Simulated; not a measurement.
Polarisabilities and homonuclear dispersion coefficients (atomic units). Level of theory: scalar-relativistic Kohn-Sham, LB94 model potential, spin-polarised, spherical densities, finite nucleus; Fermi nuclear charge, rms radius of each element as measured or else 0.836 A^(1/3) + 0.57 fm (a radial shooting solver on a logarithmic mesh with Libxc functionals). Response by self-consistent Sternheimer equations with the Hartree and adiabatic LDA kernel, the relativistic mass of each level held fixed and spin-orbit coupling left out. For heavy and open-shell atoms this level of theory can miss by tens of per cent. "Uncoupled" leaves out the induced potential. Quadrupole and octupole values are given only where no p, d or f shell is open.

| species | configuration | alpha1 (bohr^3) | alpha1, uncoupled | alpha2 (bohr^5) | alpha3 (bohr^7) | C6 | C8 | recommended alpha1 |
|---|---|---|---|---|---|---|---|---|
| Cd | [Kr] 4d10 5s2 | 34.19 | 65.85 | 249.0 | 3431 | 279.0 | 11240 | 46 +/- 2 |
| In+ | [Kr] 4d10 5s2 | 19.48 | 37.52 | 90.52 | 815.5 | 126.9 | 3393 | - |
| Sn2+ | [Kr] 4d10 5s2 | 12.87 | 24.45 | 43.63 | 292.4 | 70.03 | 1403 | - |
| Sb3+ | [Kr] 4d10 5s2 | 9.200 | 17.21 | 24.39 | 129.9 | 42.96 | 686.1 | - |
| Te4+ | [Kr] 4d10 5s2 | 6.910 | 12.73 | 14.96 | 65.91 | 28.21 | 373.3 | - |
| I5+ | [Kr] 4d10 5s2 | 5.372 | 9.764 | 9.772 | 36.70 | 19.45 | 218.8 | - |
| Xe6+ | [Kr] 4d10 5s2 | 4.285 | 7.692 | 6.690 | 21.91 | 13.90 | 135.4 | - |
| Cs7+ | [Kr] 4d10 5s2 | 3.487 | 6.189 | 4.746 | 13.82 | 10.22 | 87.52 | - |
| Ba8+ | [Kr] 4d10 5s2 | 2.883 | 5.064 | 3.464 | 9.146 | 7.694 | 58.53 | - |

Recommended values: Schwerdtfeger and Nagle, table of static dipole polarisabilities (2023 update), measured or computed.

Cost: 9 timed runs behind this needed 1 to 1.2 s of wall time each (median 1.1 s), on one thread (processor not recorded).
